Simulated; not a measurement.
An input meant for the cluster Ca4Se3 (charge 0, singlet; with a point charge).

```yaml
crystal:
  periodic: [false, false, false]
  atoms:
    - {symbol: Ca, position_ang: [1.836117, 0.947480, 1.136525]}
    - {symbol: Ca, position_ang: [-1.751802, 0.698364, 1.414605]}
    - {symbol: Ca, position_ang: [0.088786, -1.816762, -0.455535]}
    - {symbol: Ca, position_ang: [-0.243312, 1.565006, -1.747232]}
    - {symbol: Se, position_ang: [-2.181349, -0.319906, -1.129329]}
    - {symbol: Se, position_ang: [0.246584, -1.042463, 2.233147]}
    - {symbol: Se, position_ang: [2.004986, -0.031718, -1.452192]}
basis:
  gaussian: {orbitals: def2-SVP, point_charges: [{charge: 0.50, position_ang: [6.155, 0.475, -0.818]}]}
total_charge: 3
magnetization: {spin_polarized: true, initial_magnetization: 1}
hamiltonian: {xc: {name: revPBE0}, dispersion: d4}
scf: {lower_state_search: off}
output: {forces: true}
```

```sh
$ dft run in.yaml --threads 4 --pin off --events-out ev --progress --plain --max-ram 4787MiB
```

Output, abridged:

```
Functional definition: revPBE0
2017 factors; integrals over basis functions are off by at most 4.3e-4 eV
mean field evaluation 1: about -269708.9710 eV, gradient 4.9e1 eV
mean field evaluation 2: about -269607.6615 eV, gradient 1.2e2 eV
mean field evaluation 4: about -269723.0325 eV, gradient 1.4e1 eV
mean field evaluation 8: about -269724.3046 eV, gradient 6.0e-1 eV
mean field evaluation 16: about -269724.4485 eV, gradient 2.0e-1 eV
mean field evaluation 32: about -269724.4531 eV, gradient 2.9e-3 eV
mean field -269724.45313775 eV, -9912.1908270116 hartree, gradient 6.8e-6 eV, S^2 0.774004; 0 other end points of the search recorded, 0 dependent functions left out
reference -269724.45325473 eV, -9912.1908313105 hartree; 90, 89 occupied and 102, 103 virtual orbitals, 2017 factors
Total energy: -269725.51700099 eV, -9912.2299232645 hartree
Atom 0 at     1.836117     0.947480     1.136525 Å, force     1.991127    -0.160632     0.679695 eV/Å
Atom 1 at    -1.751802     0.698364     1.414605 Å, force    -2.220724    -0.215510     1.546949 eV/Å
Atom 2 at     0.088786    -1.816762    -0.455535 Å, force     0.512018    -2.073362    -0.843708 eV/Å
Atom 3 at    -0.243312     1.565006    -1.747232 Å, force     0.128415     0.542185    -2.391499 eV/Å
Atom 4 at    -2.181349    -0.319906    -1.129329 Å, force     0.175810     0.478842     0.620582 eV/Å
Atom 5 at     0.246584    -1.042463     2.233147 Å, force    -0.381229     0.699736    -0.221511 eV/Å
Atom 6 at     2.004986    -0.031718    -1.452192 Å, force    -0.611400     0.775941     0.775499 eV/Å
Dipole moment:    -0.819256     2.398908     0.898303 e Å
Checks for a lower state left out: stability, starts, cluster_reference, orbital_swaps, neighbouring_geometries, increment
```

Something in this input is off. What?

The charge is far from what the species holds (3 typed, 0 meant). The calculation finished and met its thresholds. The result belongs to that input, not to the species as meant.

Time and hardware: the calculation behind this (7 atoms in its input) took 32 s (wall time) on 4 threads of Arm Neoverse V1. The host was shared, and the program was a development build.
